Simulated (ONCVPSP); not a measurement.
No (Z = 102): ONCV pseudisation with PW91, scalar-relativistic reference atom.

- Element: No (Z = 102)
- Generator: ONCVPSP 4.0.1
- Type: optimised norm-conserving Vanderbilt (ONCV)
- Functional: PW91
- Relativity: scalar-relativistic
- Frozen core: [Xe] 4f14 5d10 5f14
- Valence charge: 10
- Reference configuration: 6s2 6p6 7s1 (charge +1)
- Partial waves: 6s+7s: rc 2.20 bohr, ncon 4, nbas 9, qcut 6.1 1/bohr, 2 projectors; 6p: rc 1.60 bohr, ncon 4, nbas 7, qcut 5.2 1/bohr, 2 projectors, debl 1.5 Ha; d scattering state at 0.15 Ha: rc 2.35 bohr, ncon 4, nbas 8, qcut 4.2 1/bohr, 2 projectors, debl 0.9 Ha
- Local potential: polynomial inside 1.35 bohr (lpopt 5, dvloc0 4 Ha)
- Core correction: Teter function, fcfact 2.75, rcfact 1.55

In the d channel the program set the typed energies aside and used 0.050, 0.950 Ha.

- Cutoffs needed: 45 Ha and 57 Ha (the cutoffs (Ha) at which the residual kinetic energy of the hardest occupied pseudo-wave falls to 1 and 0.1 mHa per electron)
- Ghost test: no bound ghost flagged; GHOST(+) flagged for s at 81.2 eV
- Largest excitation error: -85 meV (all-electron minus pseudo) for 6s2 6p6 7s0, out of 4 test configurations
- rms error of d²Exc/dni dnj: 14.52 mHa without and 4.45 mHa with the model core

Cost: the ONCVPSP run behind this needed 5.2 s of wall time on one thread (processor not recorded).
